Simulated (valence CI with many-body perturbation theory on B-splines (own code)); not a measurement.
## Rg⁸⁺: electric-dipole lines

Level of theory: relativistic CI+MBPT: three valence electrons over a frozen Dirac-Fock core [Rn] 5f14, radial functions for each j: 7 s, 7 p, 8 d, 6 f, 4 g, 1 h, with the one-electron correlation potential Σ1 (screened to all orders), the two-electron term Σ2, the three-electron term Σ3, Breit, model QED; selected single and double excitations, second order for the rest (own B-spline code, finite nucleus).

No measured levels were compared; by estimate terms of the open shell hold to 2 to 4 % of their energy, and close levels can change places; different configurations can be misplaced against each other by 1,000 to 8,000 cm⁻¹. The list stops below the first excitations out of the core. The start configuration was taken from a lighter ion of the sequence.

Lines 251 to 267 of 267 in falling wavelength, among levels below 36.683 eV, chosen from the strongest by gf and those to the six lowest levels. Wavelengths and rates use the calculated energies, so an error of 2000 cm⁻¹ moves a line at 431.0 Å by 0.86 % and its rate by three times that or more. Electric multipoles are in the length gauge, E1 and E2 with the static RPA response of the core. Weak lines are less certain than strong ones. Lines between different terms over intervals too small for the method are left out, as are lines whose strength nearly cancels. The highest levels of a list are the least certain.

Levels are named by their leading jj configuration (3d3/2^4 stands for four electrons in 3d with j = 3/2), which in mixed levels can hold well under half, so a name can repeat and another be missing. Letters in brackets count levels of one name in rising energy.

| λ vac (Å) | Upper | Lower | A (s⁻¹) | S (a.u.) |
| --- | --- | --- | --- | --- |
| 431.0 | (6d5/2^2 7p1/2) J=9/2 | (6d3/2 6d5/2^2) J=7/2 [a] | 6.17e+08 | 2.44e-01 |
| 427.7 | (6d3/2 6d5/2 7p1/2) J=3/2 [b] | (6d3/2^2 6d5/2) J=3/2 | 3.69e+09 | 5.69e-01 |
| 425.3 | (6d3/2 6d5/2 7p1/2) J=5/2 [b] | (6d3/2^2 6d5/2) J=5/2 [a] | 3.10e+09 | 7.07e-01 |
| 424.4 | (6d3/2^2 7p1/2) J=1/2 | (6d3/2^3) J=3/2 | 8.91e+09 | 6.72e-01 |
| 422.3 | (6d5/2^2 7p1/2) J=7/2 | (6d3/2^2 6d5/2) J=5/2 [b] | 1.47e+08 | 4.38e-02 |
| 419.0 | (6d3/2 6d5/2 7p1/2) J=7/2 [b] | (6d3/2^2 6d5/2) J=5/2 [a] | 7.57e+07 | 2.20e-02 |
| 417.6 | (6d3/2 6d5/2 7p1/2) J=3/2 [b] | (6d3/2^2 6d5/2) J=5/2 [a] | 2.81e+09 | 4.04e-01 |
| 399.3 | (6d3/2 6d5/2 7p1/2) J=5/2 [a] | (6d3/2^3) J=3/2 | 5.52e+07 | 1.04e-02 |
| 392.3 | (6d5/2^2 7p1/2) J=7/2 | (6d3/2^2 6d5/2) J=9/2 | 3.24e+07 | 7.72e-03 |
| 390.0 | (6d5/2^2 7p1/2) J=7/2 | (6d3/2^2 6d5/2) J=7/2 | 2.22e+05 | 5.21e-05 |
| 388.9 | (6d3/2 6d5/2 7p1/2) J=3/2 [a] | (6d3/2^3) J=3/2 | 1.05e+08 | 1.22e-02 |
| 388.3 | (6d5/2^2 7p1/2) J=9/2 | (6d3/2^2 6d5/2) J=9/2 | 2.20e+08 | 6.35e-02 |
| 386.0 | (6d5/2^2 7p1/2) J=9/2 | (6d3/2^2 6d5/2) J=7/2 | 2.59e+08 | 7.36e-02 |
| 385.5 | (6d3/2 6d5/2 7p1/2) J=1/2 | (6d3/2^3) J=3/2 | 2.40e+08 | 1.36e-02 |
| 381.6 | (6d3/2 6d5/2 7p1/2) J=5/2 [b] | (6d3/2^3) J=3/2 | 4.02e+08 | 6.61e-02 |
| 377.0 | (6d5/2^2 7p1/2) J=7/2 | (6d3/2^2 6d5/2) J=5/2 [a] | 1.12e+08 | 2.38e-02 |
| 375.4 | (6d3/2 6d5/2 7p1/2) J=3/2 [b] | (6d3/2^3) J=3/2 | 3.09e+08 | 3.23e-02 |

The run behind this took 82 s (wall time) on one thread of Arm Neoverse V1. The host was shared, so the time is rough.
